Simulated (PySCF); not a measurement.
These 3 structures share the formula C2H10AlAs. Method: PySCF, PBE0-D3(BJ)/def2-SVP geometry optimisation, gas phase. Energies are electronic, without zero-point or thermal terms, for one conformer each. No frequencies were run at this level. Point groups hold within 0.08 Å.

Question: Order them by energy at this level, lowest first, and give relative energies in kcal/mol.
A. `[CH3:1][CH2:2][AlH2-:3][AsH3+:4]` with C1–C2–Al3–As4 -56°
B. `[CH3][AlH-]([CH3])[AsH3+]`
C. `[CH3:1][CH2:2][AsH2+:3][AlH3-:4]` with C1–C2–As3–Al4 180°

Answer: B (0.0), C (10.7), A (10.8).

Neighbours under 2.5 kcal/mol apart (CC[AsH2+][AlH3-] and C[CH2][AlH2-][AsH3+]) can change places with a better method, another conformer or zero-point energy.

```json
{"SMILES": "[CH3][AlH-]([CH3])[AsH3+]", "E (Eh)": "-2559.63081", "E rel (kcal/mol)": "0.0", "dipole (D)": "3.48", "point group": "near Cs", "A, B, C (MHz)": "4184, 1633, 1304"}
{"SMILES": "CC[AsH2+][AlH3-]", "E (Eh)": "-2559.61373", "E rel (kcal/mol)": "10.7", "dipole (D)": "5.16", "point group": "–", "A, B, C (MHz)": "9118, 1472, 1331"}
{"SMILES": "C[CH2][AlH2-][AsH3+]", "E (Eh)": "-2559.61358", "E rel (kcal/mol)": "10.8", "dipole (D)": "3.62", "point group": "C1", "A, B, C (MHz)": "4727, 1567, 1267"}
```

Question: How do the relative energies change in single points at B3LYP/pcSseg-1 (no added dispersion term) on the same geometries?

Answer: 
| SMILES | PBE0-D3(BJ)/def2-SVP (kcal/mol) | B3LYP/pcSseg-1 (kcal/mol) | shift |
| --- | --- | --- | --- |
| [CH3][AlH-]([CH3])[AsH3+] | 0.0 | 0.0 | 0.0 |
| CC[AsH2+][AlH3-] | 10.7 | 12.4 | +1.7 |
| C[CH2][AlH2-][AsH3+] | 10.8 | 12.2 | +1.4 |

Each column counts from its own lowest isomer. The lowest isomer stays, but the order above it changes; the largest shift is 1.7 kcal/mol.

Wall times with 14 atoms in the input: B3LYP/pcSseg-1 NMR shielding (3 runs), 12 to 24 s each; PBE0-D3(BJ)/def2-SVP geometry optimisation (3 runs), 2.3 to 5.1 min each. They ran on one thread of Arm Neoverse N1 (where recorded). Each time covers all that its run computed. Some hosts were shared, so the times are rough.
